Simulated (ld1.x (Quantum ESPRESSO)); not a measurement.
# Scattering properties, PAW potential for Gd (Z = 64)

ld1.x (Quantum ESPRESSO) 7.5 input, shortened:

```
&input
   title='Gd', zed=64., rel=2, dft='PZ', iswitch=3,
   config='[Xe] 4f7 5d1 6s1 6p1', rel_dist='average'
 /
 &inputp
   pseudotype=3, lpaw=.true., tm=.true., lloc=-1, rcloc=1.10,
   nlcc=.true., new_core_ps=.true., rcore=0.75,
   which_augfun='BESSEL', rmatch_augfun=0.75
 /
8
5S  1  0   2.00   0.00  1.85  2.05  0.0
6S  2  0   1.00   0.00  1.85  2.05  0.0
5P  2  1   6.00   0.00  2.05  2.20  0.0
6P  3  1   1.00   0.00  2.05  2.20  0.0
5D  3  2   1.00   0.00  3.15  3.80  0.0
5D  3  2   0.00   0.40  3.15  3.80  0.0
4F  4  3   7.00   0.00  0.85  1.00  0.0
4F  4  3   0.00   0.60  0.85  1.00  0.0
 &test
   configts(1)='4f7 5s2 5p6 5d1 6s1 6p1'
 /
```

Open shells are filled in proportion to 2j + 1 (rel_dist='average').

The phase is arctan(r·u′/u) with u = r·R(r), unwrapped; energies in Ry, scanned from -6 to 5 Ry. A pole is an energy at which the radial function vanishes at the test radius. The pseudo phase is shifted by a multiple of π to meet the all-electron one at the reference energy, and phase errors are pseudo minus all-electron; the curves can meet again beyond the range given. Levels narrower than the energy grid can be missing from the lists of poles.

```csv
channel,radius (bohr),reference energy (Ry),"poles, all-electron","poles, pseudo",unbroken range about the reference energy with phases within 0.05 rad,phase error 1 Ry above the reference energy (rad)
s,4.09,-0.37,"0.26, 3.82","0.27, 3.89",the whole range,+0.000
d3/2,4.09,-0.29,"-0.13, 2.30","-0.04, 0.74",-0.3 to -0.2,-2.283
d5/2,4.09,-0.27,"-0.09, 2.35","-0.10, 0.73",-0.3 to -0.2,-2.389
f5/2,4.09,-0.78,"-0.77, 1.60, 4.45","-0.77, 1.60, 4.44",the whole range,+0.000
f7/2,4.09,-0.72,"1.61, 4.46","1.61, 4.46",the whole range,+0.000
```

The ghost test of this file was not conclusive.

Phases in the d5/2 channel:

```tsv
E (Ry)	all-electron	pseudo
-6.00	1.470	1.471
-5.48	1.465	1.467
-4.96	1.460	1.462
-4.44	1.453	1.456
-3.92	1.445	1.449
-3.40	1.435	1.440
-2.88	1.423	1.430
-2.36	1.407	1.416
-1.84	1.382	1.397
-1.32	1.341	1.368
-0.80	1.242	1.301
-0.28	-0.896	-0.890
0.24	-1.806	-1.832
0.76	-2.388	-4.762
1.28	-4.296	-5.038
1.80	-4.605	-5.327
2.32	-4.708	-6.282
2.84	-4.782	-7.281
3.36	-4.878	-7.566
3.88	-5.180	-7.680
4.40	-7.259	-7.740
4.92	-7.680	-7.779
```

Run time: the calculation behind this needed 2.8 s (wall time) on one thread (processor not recorded).
